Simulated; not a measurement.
Reactions of `CC(C)[O][Sn][F]`.

Program: an electronic-structure code. Geometries: PBE0-D4/def2-TZVP. ΔE: electronic, gas phase. CCSD(T)/CBS adds triple-zeta CCSD(T) − MP2 to the extrapolated MP2 energy (def2 sets, frozen cores). This one scheme is used for every species, atoms too. Functionals use def2-TZVPP. Open shells (•) are unrestricted, without spin–orbit coupling. Spin–orbit coupling would lower the free atoms: a little for C, F, O; strongly for Sn. Elements past krypton have def2 core potentials. For Ga, I, Sn outer-core shells are correlated without core-valence functions, so the limit isn't a true one: a few kJ/mol of doubt a bond, and 10 to 20 or more in all where bonds break to atoms. Scalar relativity is left out up to krypton. Each species was taken in one conformer, which may not be the lowest.

```
                                                                                   reaction  PBE-D4 (kJ/mol)  ωB97M-V (kJ/mol)  r2SCAN-D4 (kJ/mol)  CCSD(T)/CBS(def2) (kJ/mol)
                                         `CC(C)[O][Sn][F]` + H₂S → `CC(C)[O][Sn][SH]` + H–F               12                23                  19                          12
                                            `CC(C)[O][Sn][F]` → 3 C• + F• + 7 H• + O• + Sn•             5148              5032                5041                        5049
                                         `CC(C)[O][Sn][F]` + HCl → `CC(C)[O][Sn][Cl]` + H–F              -25               -21                 -22                         -28
                                          `CC(C)[O][Sn][F]` + HI → `CC(C)I` + `[OH][Sn][F]`              -25               -20                 -23                         -32
                                         `CC(C)[O][Sn][F]` + H₂O → `CC(C)[O][Sn][OH]` + H–F               54                56                  56                          51
                                                `CC(C)[O][Sn][F]` → `[OH][Sn][F]` + propene               84                83                  86                          78
`CC(C)[O][Sn][F]` + `C[CH](C)[Ga]([OH])[SH]` → `CC(C)[O][Ga]([SH])[CH](C)C` + `[OH][Sn][F]`               15                15                  14                          15
```

Largest T1 diagnostic: 0.018, for `[OH][Sn][F]`.

Wall times of runs on species here (2 to 24 atoms): B97M-V/def2-TZVPP single point (9 runs), 0.45 to 12 s each on 2 to 4 threads, plus one NVIDIA H100 GPU for one of the runs; PBE-D4/def2-TZVPP single point (14 runs), 0.2 to 10 s each on 2 to 4 threads, plus one NVIDIA H100 GPU for 6 of the runs; wB97M-V/def2-TZVPP single point (14 runs), 0.55 to 21 s each on 2 to 4 threads, plus one NVIDIA H100 GPU for 6 of the runs; PBE0-D4/def2-TZVP relaxation (14 runs), 0.6 to 91 s each on 2 to 4 threads, plus one NVIDIA H100 GPU for 6 of the runs. They ran on AMD EPYC 7R13 or Arm Neoverse V2 (where recorded). Some hosts and some GPUs were shared, so the times are rough. The program was a development build.
